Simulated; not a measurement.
Consider the ligand exchange at the Si–C bond: `C[SiH](C)[SeH]` + NH₃ → `C[SiH](N)[SeH]` + CH₄.

Isolated molecules relaxed with PBE0-D4/def2-TZVP; ΔE leaves out vibrations. CCSD(T)/CBS adds triple-zeta CCSD(T) − MP2 to the extrapolated MP2 energy (def2 sets, frozen cores). This one scheme is used for every species. DFT in def2-TZVPP. B3LYP here is the variant with VWN-RPA as its local correlation; programs differ in this. For Se outer-core shells are correlated without core-valence functions, which leaves a few kJ/mol of doubt a bond. Scalar relativity is left out up to krypton. One conformer a species, not always the lowest.

`C[SiH](C)[SeH]`:

Z-matrix (Å, degrees):
```
C
Si 1 1.866
H 1 1.093 2 110.9
H 1 1.092 2 111.2 3 120.6
H 1 1.093 2 110.1 3 -119.6
C 2 1.866 1 112.1 3 59.9
Se 2 2.293 1 105.4 3 -60.9
H 2 1.489 1 110.2 3 -178.2
H 6 1.092 2 111.0 1 -178.3
H 6 1.094 2 110.3 1 62.0
H 6 1.092 2 110.7 1 -58.2
H 7 1.469 2 93.4 1 -178.4
```

NH₃:

```xyz
4

N     0.185    0.082   -0.196
H     0.492   -0.756    0.282
H     0.045    0.793    0.511
H    -0.722   -0.120   -0.598
```

`C[SiH](N)[SeH]`:

```xyz
11

C     0.784   -1.268    0.212
Si   -0.385    0.135   -0.144
N     0.521    1.410   -0.836
Se   -1.338    1.034    1.733
H     1.582   -0.946    0.885
H     1.236   -1.643   -0.712
H     0.250   -2.095    0.684
H    -1.529   -0.373   -0.956
H     1.337    1.223   -1.395
H     0.099    2.295   -1.061
H    -2.557    0.228    1.589
```

CH₄:

Cartesian coordinates in Å:
```
C 0.000 0.000 0.000
H -0.427 0.660 0.755
H -0.084 -1.034 0.332
H 1.050 0.249 -0.148
H -0.539 0.125 -0.939
```

```tsv
level	ΔE (kJ/mol)	difference from CCSD(T)/CBS
r2SCAN-D4	-58.0	-2.1
PBE	-52.7	3.2
r2SCAN	-58.2	-2.3
B3LYP	-61.0	-5.1
MP2/def2-TZVPP	-57.4	-1.5
CCSD(T)/def2-TZVPP	-55.8	0.1
HF/def2-QZVPP	-66.8	-10.9
SCS-MP2/def2-QZVPP	-59.1	-3.2
HF/CBS(def2)	-66.8	-10.9
CCSD/CBS(def2)	-57.1	-1.2
CCSD(T)/CBS	-55.9	0
```

Largest T1 diagnostic among the species: 0.009.

In def2-TZVPP, CCSD(T) changes the Hartree–Fock value by +10.8 kJ/mol (the triples alone add +1.2 kJ/mol) and MP2 changes it by +9.2 kJ/mol.

CCSD(T)/CBS has its own doubt, a few kJ/mol and more with outer-core shells, so smaller differences from it don't rank the levels.

Wall-clock times of runs on species here (4 to 12 atoms): PBE0-D4/def2-TZVPP single point (4 runs), 0.25 to 3.4 s each on 2 to 4 threads; r2SCAN-D4/def2-TZVPP single point (4 runs), 0.6 to 5.5 s each on 2 to 4 threads; CCSD(T)/def2-QZVPP single point (2 runs), 4.8 to 10 s each on 2 threads; PBE0-D4/def2-TZVP relaxation (4 runs), 0.85 to 32 s each on 2 to 4 threads; MP2/def2-QZVPP single point (2 runs), 23 to 27 s each on 4 threads; CCSD(T)/def2-TZVPP single point (4 runs), 0.55 s to 3.6 min each on 2 to 4 threads. They ran on AMD EPYC 7R13 or Arm Neoverse V2 (where recorded). Some hosts were shared, so the times are rough. The program was a development build.
